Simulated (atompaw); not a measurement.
# PBEsol PAW (atompaw) dataset for Eu (Z = 63), scalar-relativistic all-electron reference.

atompaw 4.2.0.5 input, output lines left out:

```
Eu 63
GGA-PBESOL scalarrelativistic loggrid 2001 logderivrange -2 5 176
6 6 5 4 0 0
6 1 0
5 2 0
4 3 7
0 0 0
c
c
c
c
c
v
c
c
c
c
v
c
c
v
v
3
3.00 2.70 2.95 1.70
y
0.35
n
y
0.25
n
y
0.3
n
y
3.8
n
custom rrkj vanderbiltortho sinc
4 0.5 ultrasoft
3.00
3.00
3.00
3.00
3.00
3.00
1.50
1.50
```

All-electron outer shells of the reference configuration (PBEsol, scalar-relativistic, ld1.x):

```tsv
shell	level (eV)	outermost node (bohr)	outermost maximum (bohr)
5s	-44.70	0.67	1.23
5p	-23.79	0.72	1.41
6s	-3.64	1.67	3.60
4f	-2.76	–	0.60
5d	-1.57	0.82	2.16
6p	-1.18	2.02	4.86
```

(1) Does this generation succeed?

Results:

(1) No. atompaw 4.2.0.5 stopped with "atompaw: The overlap operator has at least one negative eigenvalue!": the overlap operator built from these waves and projectors is not positive definite.

Cost: the atompaw run behind this lasted 86 s of wall time on one thread (processor not recorded).
